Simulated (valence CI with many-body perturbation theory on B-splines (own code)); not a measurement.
**Energy levels of Ts³⁵⁺**

Method: valence CI with perturbative core correlation (CI+MBPT): four valence electrons over a frozen Dirac-Fock core [Xe] 4f14 5d10, a basis of 7 s, 7 p, 7 d, 7 f, 4 g, 2 h functions for each j, with the one-electron correlation potential Σ1, the two-electron term Σ2, the three-electron term Σ3, Breit, model QED; selected CI, second order for the rest, scaled by the run's own slope (own B-spline code, finite nucleus).

No measured spectrum was set against this ion. As an estimate, large intervals hold to a few tenths of a per cent, small ones and those within an open d or f shell to about a per cent. The start configuration was taken from a lighter ion of the sequence.

Levels 1 to 45 of 195, with energies above the lowest level, (5f5/2^4) J=4. "Leading %" is the weight of the configuration and term that name the level; weights of strongly mixed levels are sums over their largest components and can fall short. In the jj column 3d3/2^4 stands for four electrons in 3d with j = 3/2. Lifetimes count E1, E2, E3, M1 and M2 decay at the calculated energies, and are blank where another channel may lead or the interval is too uncertain; long ones can be off by a factor of two.

| No. | Configuration | Term | J | E (cm⁻¹) | Leading % | Lifetime | g | Leading jj |
| --- | --- | --- | --- | --- | --- | --- | --- | --- |
| 1 | 5f⁴ | ³H | 4 | 0.0 | 39 |  | 0.780 | 5f5/2^4 (95 %) |
| 2 | 5f⁴ | ³F | 2 | 22131 | 38 | 108 s | 0.853 | 5f5/2^4 (98 %) |
| 3 | 5f⁴ | ³P | 0 | 71576 | 59 | 445 ms |  | 5f5/2^4 (97 %) |
| 4 | 5f⁴ | ⁵I | 5 | 79581 | 68 | 55.0 μs | 0.946 | 5f5/2^3 5f7/2 (96 %) |
| 5 | 5f⁴ | ⁵I | 4 | 92803 | 35 | 69.9 μs | 0.953 | 5f5/2^3 5f7/2 (94 %) |
| 6 | 5f⁴ | ⁵F | 1 | 97050 | 59 | 121 μs | 0.263 | 5f5/2^3 5f7/2 (98 %) |
| 7 | 5f⁴ | ³K | 6 | 101670 | 42 | 4.50 ms | 0.969 | 5f5/2^3 5f7/2 (93 %) |
| 8 | 5f⁴ | ³G | 3 | 104720 | 45 | 172 μs | 0.950 | 5f5/2^3 5f7/2 (98 %) |
| 9 | 5f⁴ | ⁵G | 2 | 105580 | 40 | 127 μs | 0.781 | 5f5/2^3 5f7/2 (98 %) |
| 10 | 5f⁴ | ³L | 7 | 105860 | 38 | 963 ms | 0.984 | 5f5/2^3 5f7/2 (96 %) |
| 11 | 5f⁴ | ⁵G | 3 | 108210 | 37 | 54.1 μs | 1.074 | 5f5/2^3 5f7/2 (99 %) |
| 12 | 5f⁴ | ³M | 8 | 108800 | 34 | 5.12 s | 0.995 | 5f5/2^3 5f7/2 (98 %) |
| 13 | 5f⁴ | ³P | 2 | 115480 | 30 | 338 μs | 1.305 | 5f5/2^3 5f7/2 (96 %) |
| 14 | 5f⁴ | ³I | 5 | 124670 | 24 | 586 μs | 1.051 | 5f5/2^3 5f7/2 (96 %) |
| 15 | 5f⁴ | ³F | 4 | 136890 | 28 | 946 μs | 1.113 | 5f5/2^3 5f7/2 (95 %) |
| 16 | 5f⁴ | ⁵D | 1 | 146070 | 60 | 85.6 μs | 1.496 | 5f5/2^3 5f7/2 (97 %) |
| 17 | 5f⁴ | ⁵G | 4 | 157250 | 22 | 417 μs | 1.088 | 5f5/2^3 5f7/2 (85 %) |
| 18 | 5f³6s | ⁵I° | 4 | 160410 | 63 | 24.1 μs | 0.685 | 5f5/2^3 6s (96 %) |
| 19 | 5f⁴ | ³H | 6 | 160730 | 30 | 2.14 ms | 1.050 | 5f5/2^3 5f7/2 (93 %) |
| 20 | 5f⁴ | ³G | 5 | 169680 | 26 | 612 μs | 1.111 | 5f5/2^3 5f7/2 (81 %) |
| 21 | 5f⁴ | ³F | 3 | 169920 | 26 | 897 μs | 1.145 | 5f5/2^3 5f7/2 (86 %) |
| 22 | 5f⁴ | ⁵D | 2 | 170070 | 37 | 435 μs | 1.261 | 5f5/2^3 5f7/2 (82 %) |
| 23 | 5f⁴ | ⁵I | 6 | 173130 | 59 | 29.2 μs | 1.015 | 5f5/2^2 5f7/2^2 (94 %) |
| 24 | 5f³6s | ⁵I° | 5 | 174420 | 29 | 86.5 μs | 0.952 | 5f5/2^3 6s (96 %) |
| 25 | 5f⁴ | ⁵I | 7 | 185340 | 49 | 55.7 μs | 1.049 | 5f5/2^2 5f7/2^2 (93 %) |
| 26 | 5f⁴ | ³M | 8 | 191370 | 39 | 63.1 μs | 1.063 | 5f5/2^2 5f7/2^2 (96 %) |
| 27 | 5f⁴ | ³H | 4 | 191920 | 26 | 28.4 μs | 1.002 | 5f5/2^2 5f7/2^2 (96 %) |
| 28 | 5f⁴ | ³G | 5 | 193740 | 18 | 38.5 μs | 1.078 | 5f5/2^2 5f7/2^2 (93 %) |
| 29 | 5f³6s | ³D° | 1 | 193830 | 45 | 1.02 μs | 0.439 | 5f5/2^3 6s (96 %) |
| 30 | 5f⁴ | ⁵F | 2 | 195280 | 58 | 34.6 μs | 0.974 | 5f5/2^2 5f7/2^2 (97 %) |
| 31 | 5f⁴ | ³G | 3 | 197180 | 44 | 38.3 μs | 0.960 | 5f5/2^2 5f7/2^2 (98 %) |
| 32 | 5f³6s | ³D° | 2 | 199590 | 30 | 1.28 μs | 1.156 | 5f5/2^3 6s (96 %) |
| 33 | 5f⁴ | ³P | 1 | 201800 | 62 | 53.2 μs | 1.013 | 5f5/2^2 5f7/2^2 (98 %) |
| 34 | 5f⁴ | ⁵S | 2 | 203160 | 41 | 43.6 μs | 1.306 | 5f5/2^2 5f7/2^2 (93 %) |
| 35 | 5f⁴ | ³M | 9 | 206930 | 73 | 82.1 μs | 1.034 | 5f5/2^2 5f7/2^2 (100 %) |
| 36 | 5f⁴ | ³F | 4 | 207810 | 42 | 54.7 μs | 1.205 | 5f5/2^2 5f7/2^2 (96 %) |
| 37 | 5f⁴ | ³L | 8 | 209050 | 60 | 162 μs | 1.013 | 5f5/2^2 5f7/2^2 (98 %) |
| 38 | 5f⁴ | ³P | 0 | 211280 | 89 | 137 μs |  | 5f5/2^2 5f7/2^2 (99 %) |
| 39 | 5f⁴ | ³H | 5 | 212440 | 40 | 76.1 μs | 1.038 | 5f5/2^2 5f7/2^2 (94 %) |
| 40 | 5f⁴ | ³F | 2 | 212440 | 38 | 38.2 μs | 0.746 | 5f5/2^2 5f7/2^2 (97 %) |
| 41 | 5f³6s | ⁵G° | 2 | 212720 | 48 | 13.6 μs | 0.577 | 5f5/2^3 6s (95 %) |
| 42 | 5f⁴ | ³I | 6 | 213710 | 46 | 94.6 μs | 1.031 | 5f5/2^2 5f7/2^2 (97 %) |
| 43 | 5f⁴ | ⁵G | 4 | 215490 | 30 | 41.0 μs | 1.066 | 5f5/2^2 5f7/2^2 (86 %) |
| 44 | 5f⁴ | ³D | 3 | 217100 | 36 | 84.7 μs | 1.137 | 5f5/2^2 5f7/2^2 (92 %) |
| 45 | 5f⁴ | ³I | 7 | 219640 | 37 | 122 μs | 1.040 | 5f5/2^2 5f7/2^2 (97 %) |

Where two levels of one J and parity lie close, their mixing, g and order are uncertain.

The ionisation energy to 5f³ ⁴I°9/2 of the next ion comes out as 1084.4 eV. All 195 levels together are meant to be complete up to 532840 cm⁻¹.

Cost: the run behind this took 3.9 min of wall time on one thread of Intel Xeon at 2.3 GHz. The host was shared with other jobs.
